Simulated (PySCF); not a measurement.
**Electric field gradients and quadrupole coupling constants**

C3H3CuN2S (singlet state).
Geometry (PBE0-D3(BJ)/def2-SVP, Å), atoms numbered from 1 in this order:
```xyz
10
C3H3CuN2S angstrom
Cu     0.0322    0.0126   -1.4086
C      0.0296   -0.0002    0.4152
N      0.0181   -0.0053    1.5795
C      0.0050   -0.0105    2.9858
H      0.7583    0.6931    3.3678
H      0.2330   -1.0200    3.3567
H     -0.9875    0.2913    3.3500
N      0.0353    0.0191   -3.2231
C      0.0140   -0.0103   -4.4101
S     -0.0133   -0.0466   -6.0089
```

Field gradients from the PBE0/pcSseg-1 (pcSseg-2 on Cu) density (PySCF, non-relativistic), principal values in atomic units, ordered |Vxx| ≤ |Vyy| ≤ |Vzz|:

```json
{"atom": "Cu1", "Vxx": "0.6001", "Vyy": "0.6002", "Vzz": "-1.2003"}
{"atom": "N3", "Vxx": "-0.0651", "Vyy": "-0.0652", "Vzz": "0.1304"}
{"atom": "N8", "Vxx": "0.0163", "Vyy": "0.0166", "Vzz": "-0.0329"}
{"atom": "S10", "Vxx": "-1.0867", "Vyy": "-1.0871", "Vzz": "2.1738"}
```

Find the asymmetry η = (Vxx − Vyy)/Vzz and the couplings χ = eQV/h (234.96 MHz × Q in barn × V in au), with Q(63Cu) = −0.22 b, Q(14N) = 0.02044 b, Q(33S) = −0.0678 b.

```csv
atom,environment,nucleus,η,χzz (MHz),χxx (MHz),χyy (MHz)
Cu1,copper bonded to C and N,63Cu,0.00,62.05,-31.02,-31.03
N3,nitrogen bonded to 2 C,14N,0.00,0.626,-0.313,-0.313
N8,nitrogen bonded to C and Cu,14N,0.01,-0.158,0.078,0.080
S10,sulfur bonded to C,33S,0.00,-34.63,17.31,17.32
```

The gradient is axial or nearly so (η below 0.05) at Cu1, N3, N8 and S10. The tensor is traceless: Vxx + Vyy + Vzz = 0.

What is Vzz at S10 in SI units (1 au = 9.71736 × 10²¹ V/m²)?

2.1738 au = 21.123 × 10²¹ V/m².

And the gradient at the other heavy atoms, for which no coupling is worked out here?

| atom | environment | Vzz (au) | η |
| --- | --- | --- | --- |
| C2 | carbon bonded to Cu and N | -0.646 | 0.00 |
| C4 | carbon bonded to N and 3 H | 0.431 | 0.00 |
| C9 | carbon bonded to N and S | -0.425 | 0.00 |

What couplings would deuterons (Q(2H) = 0.00286 b) have in place of the hydrogens, at this geometry?

| atom | bonded to | bond length (Å) | Vzz (au) | η | χzz (kHz) |
| --- | --- | --- | --- | --- | --- |
| H5 | C4 | 1.099 | 0.2816 | 0.08 | 189 |
| H6 | C4 | 1.099 | 0.2814 | 0.08 | 189 |
| H7 | C4 | 1.099 | 0.2813 | 0.08 | 189 |

Geometry: PBE0-D3(BJ)/def2-SVP; no solvent, vibrations or thermal averaging. The small basis limits the accuracy of the gradients. Field gradients at transition-metal nuclei can change strongly with the functional.

Time and hardware: the PBE0/pcSseg-1 Cu:pcSseg-2 NMR shielding run behind this (10 atoms in its input) took 76 s on one thread of Arm Neoverse N1, with a peak memory of 1.1 GiB. The host was shared with other jobs, which can slow a run.
